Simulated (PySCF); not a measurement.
**Effect of structural changes**

Theory: GIAO HF/pcSseg-1 magnetisability, rotational g tensor and spin-rotation constants, non-relativistic, gas phase in PySCF. Geometry: GFN2-xTB.

Each molecule in one low-energy conformer. The parent is C=C/N=C1/CCC1=O.

The calculation is non-relativistic, which matters for the atoms heavier than Zn.

How does the isotropic susceptibility change along this series?
- C=C/N=C1/CCC1=O (base)
- C=C/N=C1/C[Se]CC1=O (Se inserted into a C-C bond)
- C=C/N=C1/C(=O)C[C@@H]1N (H on C replaced by NH2)
- C=C/N=C1/CCCC1=O (CH2 inserted into a C-C bond)
- C=CC/N=C1/CCC1=O (CH2 inserted into a C-N bond)
- CC/N=C1/CCC1=O (H2 added to a C-C multiple bond)
- C=C/N=C1\CCC(=O)C1 (CH2 inserted into a C-C bond)
- C=CN=C1C(=O)CC1=O (CH2 replaced by C=O)
- C=C/N=c1/ccc1=O (C-C bond made double)


```
               molecule  χ, cgs (10⁻⁶ cm³/mol)  magnetisability anisotropy (10⁻³⁰ J/T²)
        C=C/N=C1/CCC1=O                  -54.5                                      289
    C=C/N=C1/C[Se]CC1=O                  -84.5                                      390
C=C/N=C1/C(=O)C[C@@H]1N                  -63.8                                      479
       C=C/N=C1/CCCC1=O                  -67.7                                      423
       C=CC/N=C1/CCC1=O                  -65.4                                      370
         CC/N=C1/CCC1=O                  -61.8                                      309
     C=C/N=C1\CCC(=O)C1                  -67.9                                      375
      C=CN=C1C(=O)CC1=O                  -47.9                                      656
        C=C/N=c1/ccc1=O                  -46.9                                      460
```
The isotropic susceptibility is lowest for C=C/N=C1/C[Se]CC1=O and highest for C=C/N=c1/ccc1=O.

Run times: 9 timed runs behind this (inputs of 13 to 18 atoms) took 10 to 29 s of wall time each (median 19 s), on one thread of Arm Neoverse V1. The hosts were shared, so the times are rough.
